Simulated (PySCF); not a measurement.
Isomers of C4H12ClNSi3.

All values: PBE0/pcSseg-1 (PySCF) at GFN2-xTB geometries, gas phase, one conformer each.

Question: Rank by dipole moment, lowest first.
A. `[CH2:1]=[CH:2]/[C:3]([SiH2:4][SiH2:5][NH2:6])=[C:7](/[SiH3:8])[Cl:9]` with C1–C2–C3–Si4 -26°, C2–C3–Si4–Si5 89°, C3–Si4–Si5–N6 173°, Si4–Si5–N6–H 174° and -47°
B. `[CH2:1]=[CH:2]/[CH:3]=[CH:4]/[SiH2:5][N:6]([SiH3:7])[SiH2:8][Cl:9]` with C1–C2–C3–C4 177°, C3–C4–Si5–N6 -1°, C4–Si5–N6–Si7 -83°, Si5–N6–Si8–Cl9 -97°
C. `[CH2:1]=[C:2]([CH3:3])[Si@:4]1([Cl:5])[CH2:6][SiH2:7][N:8]1[SiH3:9]` with C1–C2–Si4–Cl5 10°
D. `[CH2:1]=[CH:2]/[C:3]([SiH2:4][SiH2:5][NH2:6])=[C:7](\[SiH3:8])[Cl:9]` with C1–C2–C3–Si4 126°, C2–C3–Si4–Si5 -105°, C3–Si4–Si5–N6 2°, Si4–Si5–N6–H 174° and -48°
E. `[CH3:1][C:2]#[C:3][Si@@H:4]([CH3:5])[N:6]([SiH3:7])[SiH2:8][Cl:9]` with C3–Si4–N6–Si7 100°, Si4–N6–Si8–Cl9 -87°
F. `[N:1]#[C:2][CH2:3][SiH2:4][C@@H:5]([CH2:6][SiH3:7])[SiH2:8][Cl:9]` with C2–C3–Si4–C5 -166°, C3–Si4–C5–C6 -179°, Si4–C5–C6–Si7 -166°, Si4–C5–Si8–Cl9 -66°

Answer: B (1.01 D), D (1.49 D), C (1.89 D), A (2.28 D), E (2.57 D), F (4.36 D).

Question: Rank by HOMO energy, lowest first.
A. `[CH2:1]=[CH:2]/[C:3]([SiH2:4][SiH2:5][NH2:6])=[C:7](/[SiH3:8])[Cl:9]` with C1–C2–C3–Si4 -26°, C2–C3–Si4–Si5 89°, C3–Si4–Si5–N6 173°, Si4–Si5–N6–H 174° and -47°
B. `[CH2:1]=[CH:2]/[C:3]([SiH2:4][SiH2:5][NH2:6])=[C:7](\[SiH3:8])[Cl:9]` with C1–C2–C3–Si4 126°, C2–C3–Si4–Si5 -105°, C3–Si4–Si5–N6 2°, Si4–Si5–N6–H 174° and -48°
C. `[CH3:1][C:2]#[C:3][C@@H:4]([SiH2:5][Cl:6])[N:7]([SiH3:8])[SiH3:9]` with C3–C4–Si5–Cl6 -61°, C3–C4–N7–Si8 136°
D. `[CH2:1]=[C:2]([CH3:3])[Si@:4]1([Cl:5])[CH2:6][SiH2:7][N:8]1[SiH3:9]` with C1–C2–Si4–Cl5 10°
E. `[N:1]#[C:2][CH2:3][SiH2:4][C@@H:5]([CH2:6][SiH3:7])[SiH2:8][Cl:9]` with C2–C3–Si4–C5 -166°, C3–Si4–C5–C6 -179°, Si4–C5–C6–Si7 -166°, Si4–C5–Si8–Cl9 -66°

Answer: E (-8.26 eV), D (-7.49 eV), B (-7.11 eV), A (-6.91 eV), C (-6.69 eV).

Question: Rank by LUMO energy, highest first.
A. `[CH3:1][C:2]#[C:3][C@@H:4]([SiH2:5][Cl:6])[N:7]([SiH3:8])[SiH3:9]` with C3–C4–Si5–Cl6 -61°, C3–C4–N7–Si8 136°
B. `[CH2:1]=[C:2]([CH3:3])[Si@:4]1([Cl:5])[CH2:6][SiH2:7][N:8]1[SiH3:9]` with C1–C2–Si4–Cl5 10°
C. `[CH2:1]=[CH:2]/[C:3]([SiH2:4][SiH2:5][NH2:6])=[C:7](/[SiH3:8])[Cl:9]` with C1–C2–C3–Si4 -26°, C2–C3–Si4–Si5 89°, C3–Si4–Si5–N6 173°, Si4–Si5–N6–H 174° and -47°
D. `[CH3:1][C:2]#[C:3][Si@@H:4]([CH3:5])[N:6]([SiH3:7])[SiH2:8][Cl:9]` with C3–Si4–N6–Si7 100°, Si4–N6–Si8–Cl9 -87°
E. `[CH2:1]=[CH:2]/[C:3]([SiH2:4][SiH2:5][NH2:6])=[C:7](\[SiH3:8])[Cl:9]` with C1–C2–C3–Si4 126°, C2–C3–Si4–Si5 -105°, C3–Si4–Si5–N6 2°, Si4–Si5–N6–H 174° and -48°

Answer: D (-0.10 eV), A (-0.27 eV), B (-0.74 eV), E (-1.34 eV), C (-1.56 eV).

All values together:

| SMILES | μ (D) | HOMO (eV) | LUMO (eV) | lowest IAO charge (e) | highest IAO charge (e) | lowest Hirshfeld charge (e) | highest Hirshfeld charge (e) |
| --- | --- | --- | --- | --- | --- | --- | --- |
| CC#C[Si@@H](C)N([SiH3])[SiH2]Cl | 2.57 | -7.53 | -0.10 | -1.034 (N) | +1.034 (Si) | -0.347 (N) | +0.408 (Si) |
| C=C/C([SiH2][SiH2]N)=C(\[SiH3])Cl | 1.49 | -7.11 | -1.34 | -0.835 (N) | +0.624 (Si) | -0.322 (N) | +0.294 (Si) |
| CC#C[C@@H]([SiH2]Cl)N([SiH3])[SiH3] | 1.44 | -6.69 | -0.27 | -0.774 (N) | +0.807 (Si) | -0.258 (N) | +0.346 (Si) |
| C=C/C([SiH2][SiH2]N)=C(/[SiH3])Cl | 2.28 | -6.91 | -1.56 | -0.840 (N) | +0.622 (Si) | -0.321 (N) | +0.298 (Si) |
| C=C/C=C/[SiH2]N([SiH3])[SiH2]Cl | 1.01 | -6.97 | -1.23 | -1.037 (N) | +0.903 (Si) | -0.343 (N) | +0.365 (Si) |
| C=C(C)[Si@]1(Cl)C[SiH2]N1[SiH3] | 1.89 | -7.49 | -0.74 | -1.039 (N) | +1.129 (Si) | -0.355 (N) | +0.401 (Si) |
| N#CC[SiH2][C@@H](C[SiH3])[SiH2]Cl | 4.36 | -8.26 | -0.16 | -0.649 (C) | +0.782 (Si) | -0.240 (N) | +0.353 (Si) |

Conformers: `[CH3:1][C:2]#[C:3][Si@@H:4]([CH3:5])[N:6]([SiH3:7])[SiH2:8][Cl:9]` with C3–Si4–N6–Si7 100°, Si4–N6–Si8–Cl9 -87°; `[CH2:1]=[CH:2]/[C:3]([SiH2:4][SiH2:5][NH2:6])=[C:7](\[SiH3:8])[Cl:9]` with C1–C2–C3–Si4 126°, C2–C3–Si4–Si5 -105°, C3–Si4–Si5–N6 2°, Si4–Si5–N6–H 174° and -48°; `[CH3:1][C:2]#[C:3][C@@H:4]([SiH2:5][Cl:6])[N:7]([SiH3:8])[SiH3:9]` with C3–C4–Si5–Cl6 -61°, C3–C4–N7–Si8 136°; `[CH2:1]=[CH:2]/[C:3]([SiH2:4][SiH2:5][NH2:6])=[C:7](/[SiH3:8])[Cl:9]` with C1–C2–C3–Si4 -26°, C2–C3–Si4–Si5 89°, C3–Si4–Si5–N6 173°, Si4–Si5–N6–H 174° and -47°; `[CH2:1]=[CH:2]/[CH:3]=[CH:4]/[SiH2:5][N:6]([SiH3:7])[SiH2:8][Cl:9]` with C1–C2–C3–C4 177°, C3–C4–Si5–N6 -1°, C4–Si5–N6–Si7 -83°, Si5–N6–Si8–Cl9 -97°; `[CH2:1]=[C:2]([CH3:3])[Si@:4]1([Cl:5])[CH2:6][SiH2:7][N:8]1[SiH3:9]` with C1–C2–Si4–Cl5 10°; `[N:1]#[C:2][CH2:3][SiH2:4][C@@H:5]([CH2:6][SiH3:7])[SiH2:8][Cl:9]` with C2–C3–Si4–C5 -166°, C3–Si4–C5–C6 -179°, Si4–C5–C6–Si7 -166°, Si4–C5–Si8–Cl9 -66°.

Cost: 7 timed runs behind this (PBE0/pcSseg-1 NMR shielding; inputs of 21 atoms) took 65 to 79 s of wall time each (median 67 s), on one thread of Arm Neoverse V1. The hosts were shared, so the times are rough.
